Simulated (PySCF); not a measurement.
## Electronic absorption of C4H9NOSi2

Species: C4H9NOSi2.
Geometry (GFN2-xTB, Å), atoms numbered from 1 in this order:
```
atom  x, y, z in Å
N1    -3.0272   -1.6617    1.5523
C2    -2.4035   -1.3010    0.6626
C3    -1.5850   -0.8280   -0.4148
C4    -1.2545    0.6831   -0.3037
Si5    0.5854    0.3205   -0.6700
O6     1.6980    0.8506    0.3673
Si7    2.4319    1.2816    1.7582
C8    -0.1514   -1.4203   -0.3926
H9    -2.0827   -1.0479   -1.3622
H10   -1.8272    1.2972   -0.9940
H11   -1.4464    1.0552    0.7025
H12    1.1028    0.6538   -1.9902
H13    3.8365    0.9574    1.5317
H14    1.8447    0.5054    2.8470
H15    2.1875    2.7139    1.9070
H16    0.0801   -1.8548    0.5795
H17    0.0039   -2.1931   -1.1412
```

Computed with TDDFT PBE0/def2-SVPD, vertical, gas phase, core orbitals frozen in the response (PySCF 2.14.0, density-fitted response routines).

Task: List the vertical singlet excitations with oscillator strengths and describe the spectrum.

Result: 

```json
{"state": "S1", "λ (nm)": "182.8", "E (eV)": "6.78", "f": "0.0000", "|μ| (D)": "0.03", "main configurations (H = HOMO, L = LUMO)": "H→L (93%)"}
{"state": "S2", "λ (nm)": "177.7", "E (eV)": "6.98", "f": "0.0003", "|μ| (D)": "0.10", "main configurations (H = HOMO, L = LUMO)": "H-1→L (90%)"}
{"state": "S3", "λ (nm)": "172.4", "E (eV)": "7.19", "f": "0.0021", "|μ| (D)": "0.28", "main configurations (H = HOMO, L = LUMO)": "H-1→L+1 (91%)"}
{"state": "S4", "λ (nm)": "170.5", "E (eV)": "7.27", "f": "0.0064", "|μ| (D)": "0.48", "main configurations (H = HOMO, L = LUMO)": "H→L+2 (89%)"}
{"state": "S5", "λ (nm)": "169.5", "E (eV)": "7.31", "f": "0.146", "|μ| (D)": "2.29", "main configurations (H = HOMO, L = LUMO)": "H→L+1 (91%)"}
{"state": "S6", "λ (nm)": "164.6", "E (eV)": "7.53", "f": "0.012", "|μ| (D)": "0.66", "main configurations (H = HOMO, L = LUMO)": "H-1→L+2 (85%)"}
```

Triplets, Tamm–Dancoff:

```csv
state,E (eV),λ (nm),"main configurations (H = HOMO, L = LUMO)"
T1,6.30,196.9,"H-2→L+1 (21%), H-2→L+9 (17%), H→L+1 (13%)"
T2,6.54,189.7,H→L (81%)
```

The lowest singlet lies at 6.78 eV (183 nm, vacuum ultraviolet) and is dark (f under 0.0005); its leading configuration is HOMO→LUMO (93%). The strongest level in the table is S5 at 7.31 eV (170 nm, f = 0.146). Löwdin shares by element: HOMO carbon 45% or more, silicon 17% or more, oxygen 14% (atoms not listed hold the other 24%); LUMO silicon 47%, hydrogen 10% or more, oxygen 10% (atoms not listed hold the other 33%). The oscillator strengths of these states sum to 0.167; summed over the whole spectrum of an exact calculation they would give the number of electrons, 76 (Thomas–Reiche–Kuhn). Of the 6 states listed, 2 reach f = 0.01 and 2 stay under 0.0005. The listed states span 0.75 eV. Singlets were solved by full linear response, triplets in the Tamm–Dancoff approximation.

Time: 38 s wall; peak memory 0.93 GiB. Hardware: AMD EPYC 9R14, one thread, shared host with 96 logical CPUs at a one-minute load of 45.

One conformer stands for the species.
